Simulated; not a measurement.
Reactions of Al$_{2}$H$_{8}$OSi$_{2}$, SMILES `[AlH2][SiH2][O][AlH][SiH3]`.

Isolated molecules relaxed with PBE0-D4/def2-TZVP; ΔE leaves out vibrations. CCSD(T)/CBS is the MP2 limit (def2-TZVPP, def2-QZVPP) plus CCSD(T) − MP2 in def2-TZVPP, frozen cores. This one scheme is used for every species. Functionals use def2-TZVPP. Elements past krypton have def2 core potentials. For Te outer-core shells are correlated without core-valence functions, which leaves a few kJ/mol of doubt a bond. One conformer a species, not always the lowest. Close contacts that the SMILES don't draw, and that count in the energies: H···Al 1.82 Å in `[AlH2][SiH2][O][AlH][SiH3]`; Al···Te 2.86 Å in `O=C[Te][SiH2][AlH2]`; O···B 1.68 Å in `BCO`; H···Al 2.01 Å in `[AlH2][S][AlH][SiH3]`.

```json
{"reaction": "`[AlH2][SiH2][O][AlH][SiH3]` + `NCF` → `FCN[SiH3]` + `[AlH2][O][SiH2][AlH2]`", "B2PLYP (eV)": "-0.01", "MP2/CBS(def2) (eV)": "0.13", "HF/CBS(def2) (eV)": "-0.65"}
{"reaction": "`[AlH2][SiH2][O][AlH][SiH3]` + `O=C[TeH]` → `O=C[Te][SiH2][AlH2]` + `[OH][AlH][SiH3]`", "B2PLYP (eV)": "0.55", "MP2/CBS(def2) (eV)": "0.47", "HF/CBS(def2) (eV)": "0.54"}
{"reaction": "`[AlH2][SiH2][O][AlH][SiH3]` + H₂S → `[AlH2][SiH2]S` + `[OH][AlH][SiH3]`", "B2PLYP (eV)": "0.79", "MP2/CBS(def2) (eV)": "0.93", "HF/CBS(def2) (eV)": "0.47"}
{"reaction": "`[AlH2][SiH2][O][AlH][SiH3]` + H₂O → `[OH][AlH][SiH3]` + `O[SiH2][AlH2]`", "B2PLYP (eV)": "0.55", "MP2/CBS(def2) (eV)": "0.82", "HF/CBS(def2) (eV)": "0.10"}
{"reaction": "`[AlH2][SiH2][O][AlH][SiH3]` + `BCO` → `BCO[SiH2][AlH2]` + `[OH][AlH][SiH3]`", "B2PLYP (eV)": "0.60", "MP2/CBS(def2) (eV)": "0.85", "HF/CBS(def2) (eV)": "-0.10"}
{"reaction": "`[AlH2][SiH2][O][AlH][SiH3]` + `O[SiH](F)[SiH3]` → `F[SiH]([SiH3])O[SiH3]` + `[AlH2][O][SiH2][AlH2]`", "B2PLYP (eV)": "-0.68", "MP2/CBS(def2) (eV)": "-0.51", "HF/CBS(def2) (eV)": "-1.44"}
{"reaction": "`[AlH2][SiH2][O][AlH][SiH3]` + H₂ → `[SiH3][O][AlH][SiH3]` + `[AlH3]`", "B2PLYP (eV)": "0.00", "MP2/CBS(def2) (eV)": "0.27", "HF/CBS(def2) (eV)": "-0.76"}
{"reaction": "`[AlH2][SiH2][O][AlH][SiH3]` + `[AlH2][SH]` → `[AlH2][S][AlH][SiH3]` + `O[SiH2][AlH2]`", "B2PLYP (eV)": "0.81", "MP2/CBS(def2) (eV)": "0.84", "HF/CBS(def2) (eV)": "0.57"}
```

Give the CCSD(T)/CBS values in the same order. (An estimate is asked.)

Computed: 0.21, 0.56, 0.95, 0.80, 0.80, -0.44, 0.27, 0.85 eV.

Largest T1 diagnostic: 0.016, for `O=C[TeH]`.

Wall-clock times of runs on species here (2 to 13 atoms): PBE0-D4/def2-TZVPP single point (20 runs), 0.05 to 8.5 s each on 2 to 4 threads; CCSD(T)/def2-QZVPP single point (5 runs), 0.15 to 59 s each on 2 threads; MP2/def2-QZVPP single point (15 runs), 6 to 48 s each on 2 to 4 threads; PBE0-D4/def2-TZVP relaxation (20 runs), 0.15 s to 7.6 min each on 2 to 4 threads; CCSD(T)/def2-TZVPP single point (20 runs), 0.1 s to 15 min each on 2 to 4 threads; PBE0-D4/def2-TZVP vibrational analysis (18 runs), 0.15 s to 5 min each on 2 to 4 threads. They ran on various Arm Neoverse processors (where recorded). Some hosts were shared with other jobs. The program was a development build.
